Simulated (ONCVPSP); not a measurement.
Logarithmic derivatives: Li (Z = 3), ONCV

ONCVPSP 4.0.1 input, shortened (lines: element, Z, core and valence counts, functional; n l f; lmax; l rc ep ncon nbas qcut; lloc lpopt rc5 dvloc0; l nproj debl; icmod fcfact rcfact), LDA (Perdew-Wang 92), scalar-relativistic:

```
  Li 3.00    1    1  -001012      upf
    1    0    2.00
    2    0    1.00
    1
    0    2.95    0.00    4    8    1.80
    1    2.95    0.42    4    7    3.40
    0    5    2.95    0.00
    0    0    1.30
    1    2    1.90
    0    0.00    0.00
```

In the p channel the program set the typed energies aside and used 0.050, 1.950 Ha.

The phase is arctan(r·R′/R) of the radial function R(r), unwrapped; energies in Ha, scanned from -2 to 5 Ha. A pole is an energy at which the radial function vanishes at the test radius. The pseudo phase is shifted by a multiple of π to meet the all-electron one at the reference energy, and phase errors are pseudo minus all-electron; the curves can meet again beyond the range given. Levels narrower than the energy grid can be missing from the lists of poles. Where the grid stepped over a known ghost or core level, its pole and its step of π were put in at the level’s energy.

```csv
channel,radius (bohr),reference energy (Ha),"poles, all-electron","poles, pseudo",unbroken range about the reference energy with phases within 0.05 rad,phase error 1 Ha above the reference energy (rad)
s,3.00,-0.11,"-1.88, 0.50, 2.88","0.43, 2.06, 4.77",-1.9 to 0.5,-0.468
p,3.00,0.05,"0.46, 2.33","0.46, 2.33",below 0.9,-0.097
```

Phases in the s channel:

| E (Ha) | all-electron | pseudo |
| --- | --- | --- |
| -1.98 | 4.492 | 1.353 |
| -1.80 | 1.345 | 1.337 |
| -1.62 | 1.323 | 1.319 |
| -1.44 | 1.300 | 1.296 |
| -1.26 | 1.271 | 1.266 |
| -1.08 | 1.231 | 1.225 |
| -0.90 | 1.173 | 1.166 |
| -0.72 | 1.080 | 1.071 |
| -0.54 | 0.907 | 0.895 |
| -0.36 | 0.504 | 0.491 |
| -0.18 | -0.382 | -0.384 |
| 0.00 | -1.066 | -1.069 |
| 0.18 | -1.347 | -1.361 |
| 0.36 | -1.492 | -1.521 |
| 0.54 | -1.590 | -1.651 |
| 0.72 | -1.677 | -1.821 |
| 0.90 | -1.779 | -2.268 |
| 1.08 | -1.944 | -3.766 |
| 1.26 | -2.342 | -4.349 |
| 1.44 | -3.441 | -4.516 |
| 1.62 | -4.169 | -4.599 |
| 1.80 | -4.405 | -4.653 |
| 1.98 | -4.515 | -4.695 |
| 2.16 | -4.579 | -4.733 |
| 2.34 | -4.624 | -4.771 |
| 2.52 | -4.658 | -4.817 |
| 2.70 | -4.687 | -4.880 |
| 2.88 | -4.713 | -4.989 |
| 3.06 | -4.738 | -5.268 |
| 3.24 | -4.764 | -6.386 |
| 3.42 | -4.793 | -7.348 |
| 3.60 | -4.830 | -7.587 |
| 3.78 | -4.881 | -7.684 |
| 3.96 | -4.964 | -7.738 |
| 4.14 | -5.135 | -7.775 |
| 4.32 | -5.662 | -7.802 |
| 4.50 | -6.918 | -7.825 |
| 4.68 | -7.428 | -7.845 |
| 4.86 | -7.595 | -7.864 |

The ONCVPSP run behind this needed 1.6 s (wall time) on one thread (processor not recorded).
